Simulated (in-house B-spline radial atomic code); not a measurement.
**Np⁴⁺: [Rn] 5f3**

Level of theory: Dirac-Kohn-Sham AM05, spherical fractional occupations, Fermi nucleus of rms radius 5.74355 fm; calculated with an all-electron radial atomic-structure program (B-spline basis).

Effective charges: Z_r = [3n² - l(l+1)]/(2<r>) from the radius, Z_e = n√(-2ε) from the energy, and Slater's rules. Values are occupation-weighted means over j. An effective charge above Z reflects the relativistic contraction of the inner shells.

```json
{"shell": "1s", "electrons": "2", "ε (eV)": "-118690", "<r> (bohr)": "0.01345", "Z_r": "111.52", "Z_e": "93.40", "Slater": "92.70"}
{"shell": "2s", "electrons": "2", "ε (eV)": "-22295", "<r> (bohr)": "0.05565", "Z_r": "107.83", "Z_e": "80.96", "Slater": "88.85"}
{"shell": "2p", "electrons": "6", "ε (eV)": "-18846", "<r> (bohr)": "0.05187", "Z_r": "96.40", "Z_e": "74.44", "Slater": "88.85"}
{"shell": "3s", "electrons": "2", "ε (eV)": "-5678.3", "<r> (bohr)": "0.1449", "Z_r": "93.15", "Z_e": "61.29", "Slater": "81.75"}
{"shell": "3p", "electrons": "6", "ε (eV)": "-4705.5", "<r> (bohr)": "0.1484", "Z_r": "84.23", "Z_e": "55.79", "Slater": "81.75"}
{"shell": "3d", "electrons": "10", "ε (eV)": "-3717", "<r> (bohr)": "0.1365", "Z_r": "76.93", "Z_e": "49.59", "Slater": "71.85"}
{"shell": "4s", "electrons": "2", "ε (eV)": "-1485.4", "<r> (bohr)": "0.3147", "Z_r": "76.25", "Z_e": "41.79", "Slater": "65.25"}
{"shell": "4p", "electrons": "6", "ε (eV)": "-1162.4", "<r> (bohr)": "0.3373", "Z_r": "68.20", "Z_e": "36.97", "Slater": "65.25"}
{"shell": "4d", "electrons": "10", "ε (eV)": "-797.1", "<r> (bohr)": "0.3523", "Z_r": "59.60", "Z_e": "30.62", "Slater": "53.85"}
{"shell": "4f", "electrons": "14", "ε (eV)": "-434.35", "<r> (bohr)": "0.3479", "Z_r": "51.74", "Z_e": "22.60", "Slater": "42.45"}
{"shell": "5s", "electrons": "2", "ε (eV)": "-363", "<r> (bohr)": "0.6532", "Z_r": "57.41", "Z_e": "25.83", "Slater": "35.35"}
{"shell": "5p", "electrons": "6", "ε (eV)": "-260.67", "<r> (bohr)": "0.7308", "Z_r": "49.95", "Z_e": "21.89", "Slater": "35.35"}
{"shell": "5d", "electrons": "10", "ε (eV)": "-142.85", "<r> (bohr)": "0.8601", "Z_r": "40.11", "Z_e": "16.20", "Slater": "21.85"}
{"shell": "6s", "electrons": "2", "ε (eV)": "-86.578", "<r> (bohr)": "1.412", "Z_r": "38.24", "Z_e": "15.14", "Slater": "12.70"}
{"shell": "6p", "electrons": "6", "ε (eV)": "-60.375", "<r> (bohr)": "1.683", "Z_r": "31.50", "Z_e": "12.64", "Slater": "12.70"}
{"shell": "5f", "electrons": "3", "ε (eV)": "-41.281", "<r> (bohr)": "1.277", "Z_r": "24.68", "Z_e": "8.71", "Slater": "14.30"}
```

The least bound orbital is 5f7/2 at -40.81 eV, while the most diffuse is 6p3/2 (<r> = 1.748 bohr against 1.288 bohr): energy order and size order differ.

Spin-orbit splittings of the orbital energies (j = l + 1/2 above j = l - 1/2 when positive): 2p 4034 eV, 3p 931.9 eV, 3d 188.2 eV, 4p 244.6 eV, 4d 44.87 eV, 4f 11.81 eV, 5p 59.09 eV, 5d 8.841 eV, 6p 10.73 eV, 5f 1.109 eV.

For the 1s electron the small component carries 13 % of the norm, the zero-frequency Breit interaction raises the level by 530.4 eV, self-energy by 365.6 eV, and vacuum polarisation lowers it by 92.64 eV.

The density falls to 0.001 bohr⁻³ at 3.395 bohr; Σ<r²> = 47.093 bohr² gives, by the non-relativistic formula and without the paramagnetism of open shells, a Langevin diamagnetic susceptibility of -37.3×10⁻⁶ cm³/mol.

The calculation behind this took 2.2 s (wall time) on one thread (processor not recorded).
